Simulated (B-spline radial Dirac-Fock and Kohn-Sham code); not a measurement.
These are calculated numbers from a radial finite-basis atomic code; the model is relaxed Dirac-Fock hole states (ΔSCF) with Breit and QED corrections and a finite nucleus. No correlation.

**Question.** An atom or ion in its tabulated ground configuration has these computed binding energies (the last is its least bound level). Which is it?

```
level  binding energy (eV)
    K              13580.8
   L1               1893.0
   M2                294.8
   M3                287.8
   M4                171.4
   M5                170.4
   N1                101.7
```

**Answer.** Br⁶⁺: Z = 35 with 29 electrons, [Ar] 3d10 4s1. The hydrogen-like estimate √(E/Ry) = 31.6 for the K level lies 3.4 below Z; the outermost level, at 101.7 eV, fixes the charge.

**Question.** An atom or ion in its tabulated ground configuration has these computed binding energies (the last is its least bound level). Which is it?

| level | binding energy (eV) |
| --- | --- |
| 2s | 22500.4 |
| 3p1/2 | 6371.6 |
| 3p3/2 | 5534.0 |
| 3d3/2 | 4971.4 |
| 3d5/2 | 4802.6 |
| 4p3/2 | 2247.1 |
| 4f | 1614.9 |

**Answer.** Pa³⁷⁺: Z = 91 with 54 electrons, [Kr] 4d10 4f8.
